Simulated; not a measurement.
Reaction (isomerisation): `N[SiH](F)C[SiH3]` → `C[SiH2]N[SiH2]F`

Isolated molecules relaxed with PBE0-D4/def2-TZVP; ΔE leaves out vibrations. CCSD(T)/CBS is the MP2 limit (def2-TZVPP, def2-QZVPP) plus CCSD(T) − MP2 in def2-TZVPP, frozen cores. Functionals use def2-TZVPP. B3LYP here is the variant with VWN-RPA as its local correlation; programs differ in this. Each species was taken in one conformer, which may not be the lowest.

`N[SiH](F)C[SiH3]`:

Cartesian coordinates in Å:
```
N -0.426 1.029 -1.575
Si 0.812 0.977 -0.411
F 2.286 1.123 -1.038
C 0.745 -0.640 0.491
Si -0.959 -1.086 1.133
H -0.666 0.228 -2.136
H -0.689 1.889 -2.026
H 0.649 2.152 0.475
H 1.449 -0.596 1.329
H 1.097 -1.439 -0.170
H -1.573 0.069 1.840
H -1.844 -1.479 0.005
H -0.882 -2.228 2.084
```

`C[SiH2]N[SiH2]F`:

```xyz
13

C    -1.627    0.389    1.334
Si   -0.920   -0.563   -0.104
N     0.367    0.284   -0.907
Si    2.040   -0.032   -0.835
F     2.743    0.661    0.429
H    -0.856    0.594    2.080
H    -2.045    1.345    1.006
H    -2.429   -0.179    1.814
H    -2.008   -0.845   -1.081
H    -0.328   -1.845    0.358
H     0.106    1.137   -1.384
H     2.701    0.539   -2.031
H     2.255   -1.486   -0.680
```

(1) Is it downhill or uphill in electronic energy at CCSD(T)/CBS, and by how much? (An estimate is asked.)

(2) What do these levels give: r2SCAN, B3LYP, MP2/def2-TZVPP, HF/def2-QZVPP, SCS-MP2/def2-QZVPP, MP2/CBS(def2)? (Estimate.)

Largest T1 diagnostic among the species: 0.011.

Answers

(1) The calculation gave: Downhill: ΔE = -45.5 kJ/mol.

(2) The calculation gave: r2SCAN -42.3, B3LYP -48.4, MP2/def2-TZVPP -46.8, HF/def2-QZVPP -57.7, SCS-MP2/def2-QZVPP -50.3, MP2/CBS(def2) -47.1 kJ/mol.

In def2-TZVPP, CCSD(T) changes the Hartree–Fock value by +11.2 kJ/mol (the triples alone add +1.3 kJ/mol) and MP2 changes it by +9.6 kJ/mol.

Wall-clock times of runs on species here (13 atoms): PBE0-D4/def2-TZVPP single point (2 runs), 3.3 to 3.9 s each; MP2/def2-QZVPP single point (2 runs), 25 to 31 s each; PBE0-D4/def2-TZVP relaxation (2 runs), 43 to 47 s each; CCSD(T)/def2-TZVPP single point (2 runs), 3.8 to 4.8 min each. They ran on 4 threads of Arm Neoverse V1 or Arm Neoverse V2. The hosts were shared, so the times are rough. The program was a development build.
